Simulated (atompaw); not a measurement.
PBE PAW (atompaw) dataset for antimony, scalar-relativistic all-electron reference.

antimony (Sb), PAW, made with atompaw 4.2.0.5 (PBE, scalar-relativistic). Core [Kr] 4d10, reference 5s2 5p2 (charge +1). Waves: 5s (bound): rc 1.65 bohr; 5s channel at 2.6 Ry: rc 2.05 bohr; 5p (bound): rc 2.05 bohr; 5p channel at 0.05 Ry: rc 2.05 bohr; 5d channel at 0.4 Ry: rc 2.05 bohr. Local part: vpsmatchnc scheme with l = 3 at 0 Ry, radius 1.75 bohr. Core correction: smooth core density matched at 1.15 bohr. Augmentation charge: sinc compensation charge, radius 1.75 bohr; PAW radius 2.05 bohr; waves and projectors: modrrkj vanderbiltortho.

All-electron outer shells of the reference configuration (PBE, scalar-relativistic, ld1.x):

| shell | level (eV) | outermost node (bohr) | outermost maximum (bohr) |
| --- | --- | --- | --- |
| 5s | -20.64 | 0.95 | 1.88 |
| 5p | -11.99 | 1.04 | 2.24 |

Q: Does this generation succeed?

A: No. atompaw 4.2.0.5 stopped with "atompaw: The overlap operator has at least one negative eigenvalue!": the overlap operator built from these waves and projectors is not positive definite.

Time and hardware: the atompaw run behind this lasted 2.2 s of wall time on one thread (processor not recorded).
